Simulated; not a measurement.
Series: full-size tin-oxo football cages [(RSn)12O14(OH)6]2+. Isolated molecules, 0 K electronic values unless said otherwise. Each species was relaxed from one start; no search for lower structures was made at this level. In the def2 sets, heavy atoms carry core potentials.

The numbers are results of PBE-D3(BJ)/def2-SVP, not measurements. All candidates: charge +2, multiplicity 1.

```json
{
  "LUMO": "-6.96 eV",
  "HOMO–LUMO gap": "3.17 eV",
  "vertical electron affinity (Delta-SCF)": "5.76 eV"
}
```

Question: Identify which member has these values.
(A) [(n-C4H9Sn)12O14(OH)6]2+
(B) [(CH2=CHSn)12O14(OH)6]2+
(C) [(CF3CH2Sn)12O14(OH)6]2+
(D) [(CH3Sn)12O14(OH)6]2+

Answer: A, [(n-C4H9Sn)12O14(OH)6]2+. The others give [(CH2=CHSn)12O14(OH)6]2+: -7.43 eV, 3.42 eV, 6.15 eV; [(CF3CH2Sn)12O14(OH)6]2+: -8.23 eV, 3.46 eV, 6.92 eV; [(CH3Sn)12O14(OH)6]2+: -7.45 eV, 3.53 eV, 6.11 eV
